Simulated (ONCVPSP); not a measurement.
## Debugging a pseudopotential input (No, ONCVPSP 4.0.1)

Command:

```bash
oncvpspnr.x < No.dat > No.out
```

Input:

```
# ATOM AND REFERENCE CONFIGURATION
# atsym  z   nc   nv     iexc    psfile
  No 102.00   13    3        3      upf
#
#   n    l    f
    1    0    2.00
    2    0    2.00
    2    1    6.00
    3    0    2.00
    3    1    6.00
    3    2   10.00
    4    0    2.00
    4    1    6.00
    4    2   10.00
    4    3   14.00
    5    0    2.00
    5    1    6.00
    5    2   10.00
    5    3   14.00
    6    0    2.00
    6    1    6.00
#
# PSEUDOPOTENTIAL AND OPTIMIZATION
# lmax
    3
#
#   l,   rc,      ep,       ncon, nbas, qcut
    0    2.60    0.00    3    6    5.10
    1    1.85    0.00    5    8    3.90
    2    2.10    0.14    3    8    4.60
    3    1.45    0.00    4    9   12.70
#
# LOCAL POTENTIAL
# lloc, lpopt,  rc(5),   dvloc0
    0    5    1.30    0.00
#
# VANDERBILT-KLEINMAN-BYLANDER PROJECTORs
# l, nproj, debl
    0    3    2.70
    1    2    2.70
    2    2    1.60
    3    1    3.20
#
# MODEL CORE CHARGE
# icmod, fcfact, rcfact
    3    3.00    1.05
#
# LOG DERIVATIVE ANALYSIS
# epsh1, epsh2, depsh
   -3.00    5.00    0.02
#
# OUTPUT GRID
# rlmax, drl
    6.00    0.01
#
# TEST CONFIGURATIONS
# ncnf
    4
# nvcnf
#   n    l    f
    4
    5    3   14.00
    6    0    2.00
    6    1    6.00
    7    0    2.00
#
    4
    5    3   14.00
    6    0    2.00
    6    1    6.00
    7    0    1.00
#
    3
    5    3   13.00
    6    0    2.00
    6    1    6.00
#
    5
    5    3   14.00
    6    0    2.00
    6    1    6.00
    6    2    0.50
    7    0    1.50
#
```

This is an input that runs to its end, with one change: lloc set to 0. The unchanged file is no sound one. Note: ghosts flagged at negative energy: s at -22.8 eV; GHOST(+) flagged for p at 128.8 eV, d at 169.2 eV. A true bound ghost makes a file unfit for plane-wave use.

Question: How does the run end?

Answer: The program refuses the input: "test_data: rc < rc(lloc) for l = 1. Not allowed.". (oncvpspnr.x prints a scalar-relativistic banner.)

```
ONCVPSP  (Optimized Norm-Conservinng Vanderbilt PSeudopotential)
scalar-relativistic version 4.0.1

test_data: rc < rc(lloc) for l = 1.  Not allowed.
test_data: rc < rc(lloc) for l = 2.  Not allowed.
test_data: rc < rc(lloc) for l = 3.  Not allowed.
ERROR: test_data found   3 ERROR; stopping
```
